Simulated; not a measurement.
Reactions of `C[O][Sc]([CH3])[F]`.

Gas-phase electronic energies from the program, PBE0-D4/def2-TZVP geometries. CBS: MP2 limit from def2 TZ/QZ plus the TZ coupled-cluster correction, frozen cores. This one scheme is used for every species. Functionals use def2-TZVPP. For Sc outer-core shells are correlated without core-valence functions, which leaves a few kJ/mol of doubt a bond. Scalar relativity is left out up to krypton. One conformer a species, not always the lowest.

```json
{"reaction": "`C[O][Sc]([CH3])[F]` + `O[SiH3]` → `C[O][Sc]([CH3])[O][SiH3]` + H–F", "CCSD(T)/CBS(def2) (kJ/mol)": "18"}
{"reaction": "`C[O][Sc]([CH3])[F]` + NH₃ → `[CH3][Sc]([NH2])[F]` + CH₃OH", "CCSD(T)/CBS(def2) (kJ/mol)": "?"}
{"reaction": "`C[O][Sc]([CH3])[F]` + `CC(O)(F)F` → `[CH3][Sc]([F])[F]` + `COC(C)(O)F`", "CCSD(T)/CBS(def2) (kJ/mol)": "-40"}
{"reaction": "`C[O][Sc]([CH3])[F]` + CH₄ → `[CH3][Sc]([CH3])[F]` + CH₃OH", "CCSD(T)/CBS(def2) (kJ/mol)": "212"}
{"reaction": "`C[O][Sc]([CH3])[F]` + HCl → `[CH3][Sc]([F])[Cl]` + CH₃OH", "CCSD(T)/CBS(def2) (kJ/mol)": "?"}
{"reaction": "`C[O][Sc]([CH3])[F]` + H–F → `[CH3][Sc]([F])[F]` + CH₃OH", "CCSD(T)/CBS(def2) (kJ/mol)": "-36"}
{"reaction": "`C[O][Sc]([CH3])[F]` + H–F → `C[O][Sc]([F])[F]` + CH₄", "CCSD(T)/CBS(def2) (kJ/mol)": "-242"}
```

(1) Fill in the missing values. (Best estimate.)

Largest T1 diagnostic: 0.016, for `C[O][Sc]([F])[F]`.

Answers

(1) Computed: `C[O][Sc]([CH3])[F]` + NH₃ → `[CH3][Sc]([NH2])[F]` + CH₃OH: +82.2 kJ/mol; `C[O][Sc]([CH3])[F]` + HCl → `[CH3][Sc]([F])[Cl]` + CH₃OH: -34.0 kJ/mol.

Wall-clock times of runs on species here (2 to 15 atoms): PBE0-D4/def2-TZVPP single point (15 runs), 0.15 to 9.6 s each on 2 to 4 threads, plus one NVIDIA H100 GPU for 2 of the runs; PBE0-D4/def2-TZVP vibrational analysis (14 runs), 1.2 s to 3.6 min each on 2 to 4 threads, plus one NVIDIA H100 GPU for one of the runs. They ran on various AMD EPYC, Arm Neoverse and Intel Xeon processors (where recorded). Some hosts and some GPUs were shared with other jobs. The program was a development build.
